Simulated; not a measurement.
C3H4Cd⁺, that is CdMe(CCH) with one electron fewer. Charge 1, multiplicity 2. Geometry PBE0-D4/def2-SVP, that of the neutral singlet; atoms count from 1.

```xyz
8

Cd   -0.004   -0.011   -0.011
C    -0.753   -1.375   -1.415
H    -1.131   -0.850   -2.305
H    -1.579   -1.961   -0.985
H     0.034   -2.074   -1.736
C     0.728    1.326    1.364
C     1.161    2.122    2.183
H     1.543    2.823    2.905
```

In the def2 sets Cd takes a core potential; there is no spin–orbit coupling.

Q: Estimate the Mulliken populations from the PBE0/def2-TZVP orbitals of the program.

A: 
```
atom  charge (e)  spin (α − β)  d electrons
 Cd1        0.78          0.05         9.90
  C2       -0.57          0.32            –
  H3        0.20          0.00            –
  H4        0.20          0.00            –
  H5        0.20          0.01            –
  C6       -0.33          0.29            –
  C7        0.27          0.35            –
  H8        0.25         -0.01            –
```
Mulliken values depend strongly on the basis.

Q: Where does the spin sit?

A: Summed by element: Cd 0.05, C 0.96, H 0.00, of 1 unpaired in all. Largest on single atoms: C7 0.35, C2 0.32, C6 0.29.

Q: And the Mayer bond orders between heavy atoms (over 0.3)?

A: Cd1–C2 0.73 (2.10 Å); Cd1–C6 0.96 (2.05 Å); C6–C7 1.76 (1.22 Å).
